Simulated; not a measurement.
Spin states of Mo(O)3, started from a rough parent molecule geometry. Each multiplicity (1, 3, 5) was relaxed separately from this start (or a copy with other small noise):

```xyz
4

Mo     0.0010    -0.0293     0.0045
O     -1.1178    -1.1997    -0.1490
O     -0.0865     1.3684    -0.9951
O      1.2033    -0.1394     1.1396
```

Charge 0. Energies are electronic, without zero-point terms. Only these multiplicities were tried. The multiplicity alone is fixed; the spatial state is the one that the search reached.

Q: What spin state does PBE0/def2-TZVP with def2 ECPs (unrestricted) prefer here?

A: Singlet < triplet < quintet. The singlet lies lowest; the triplet follows 37.6 kcal/mol above it.

| state | ΔE (kcal/mol) | <S²> | point group | bonding | Hessian |
|---|---|---|---|---|---|
| singlet | 0.0 | 0.00 | C3v | same bonds, pyramidal, angles summing to 331° | minimum |
| triplet | 37.6 | 2.01 | Cs | same bonds, pyramidal, angles summing to 346° | minimum |
| quintet | 99.4 | 6.02 | C2v | same bonds, trigonal planar | minimum |

- singlet: distances Mo1–O2 1.692 Å, Mo1–O3 1.692 Å, Mo1–O4 1.692 Å; angles at Mo1 110, 110, 110°.
- triplet: distances Mo1–O2 1.680 Å, Mo1–O3 1.680 Å, Mo1–O4 1.888 Å; angles at Mo1 113, 116, 116°.
- quintet: distances Mo1–O2 1.930 Å, Mo1–O3 1.930 Å, Mo1–O4 1.656 Å; angles at Mo1 112, 124, 124°.

Spin–orbit coupling is left out, which matters for heavy atoms.
